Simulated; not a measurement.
Values are calculated unless marked as measured or tabulated.
Problem. Ionisation of At3+, [Hg] 6p2, to At4+, [Hg] 6p1, under several functionals. Dirac Kohn-Sham, spin-unpolarised, spherical densities, finite nucleus; open shells fill j = l - 1/2 first; a radial shooting solver on a logarithmic mesh with Libxc functionals. The NIST Atomic Spectra Database gives 39.650 eV (semi-empirical). Rank these functionals by the error of their Delta-SCF ionisation energy: OLYP; LDA (Slater exchange, Perdew-Wang correlation); exchange-only LDA; exchange-only PBE; revPBE; PW91; SOGGA; XLYP.

Solution. From best to worst: OLYP 39.719 eV (+0.069); revPBE 39.787 eV (+0.137); SOGGA 39.854 eV (+0.204); XLYP 39.907 eV (+0.257); PW91 40.011 eV (+0.361); LDA (Slater exchange, Perdew-Wang correlation) 40.338 eV (+0.688); exchange-only LDA 38.931 eV (-0.719); exchange-only PBE 38.887 eV (-0.763). Spin polarisation and multiplet splitting are left out, so open shells lie too high by an amount that depends on their filling.

Beside tabulated values, note that spin-unpolarised runs miss the spin-polarisation part of the exchange energy of open shells.

Timing: 16 timed runs behind this took 0.21 to 0.23 s of wall time each (median 0.22 s), on one thread (processor not recorded).
